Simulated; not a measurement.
Results of a calculation; reference values are marked as such.
Species: Pa26+. Configuration: [Kr] 4d10 4f14 5s2 5p3. Level of theory: Dirac Kohn-Sham, PBEsol, spin-unpolarised, spherical densities, finite nucleus; open shells fill j = l - 1/2 first; Fermi nuclear charge, rms radius 5.6995 fm (a radial shooting solver on a logarithmic mesh with Libxc functionals).

Radial electron density D(r) = 4 pi r^2 rho(r):

| r (bohr) | D(r) (e/bohr) |
|---|---|
| 0.002346 | 60.89 |
| 0.002666 | 69.58 |
| 0.003055 | 79.47 |
| 0.003472 | 89.22 |
| 0.003977 | 99.77 |
| 0.004521 | 109.5 |
| 0.005179 | 119.2 |
| 0.005886 | 127.3 |
| 0.00669 | 133.7 |
| 0.007665 | 138.4 |
| 0.008711 | 140.3 |
| 0.009981 | 139.6 |
| 0.01134 | 136.7 |
| 0.013 | 132.0 |
| 0.01477 | 127.3 |
| 0.01692 | 123.7 |
| 0.01923 | 123.2 |
| 0.02186 | 126.7 |
| 0.02504 | 135.2 |
| 0.02846 | 146.8 |
| 0.03261 | 160.2 |
| 0.03706 | 170.4 |
| 0.04246 | 175.0 |
| 0.04826 | 171.6 |
| 0.05529 | 161.0 |
| 0.06284 | 149.0 |
| 0.07142 | 140.9 |
| 0.08183 | 141.6 |
| 0.093 | 151.0 |
| 0.1066 | 163.7 |
| 0.1211 | 168.8 |
| 0.1387 | 159.9 |
| 0.1577 | 139.6 |
| 0.1807 | 116.2 |
| 0.2053 | 103.9 |
| 0.2334 | 105.1 |
| 0.2674 | 114.1 |
| 0.3039 | 117.7 |
| 0.3482 | 107.9 |
| 0.3957 | 87.46 |
| 0.4533 | 62.41 |
| 0.5152 | 42.71 |
| 0.5903 | 28.15 |
| 0.6709 | 18.74 |
| 0.7625 | 11.60 |
| 0.8736 | 5.913 |
| 0.9929 | 2.527 |
| 1.138 | 0.7761 |
| 1.293 | 0.1890 |
| 1.481 | 0.02922 |
| 1.684 | 0.003425 |
| 1.929 | 0.0002213 |

D(r) has 4 maxima, at r = 0.00899, 0.0428, 0.120, 0.297 bohr, and minima at 0.0183, 0.0755, 0.215 bohr, inside which lie 2.06, 10.87, 30.37 electrons.

The run behind this took 0.17 s (wall time) on one thread of Arm Neoverse N1. The host was shared with other jobs, which can slow a run.
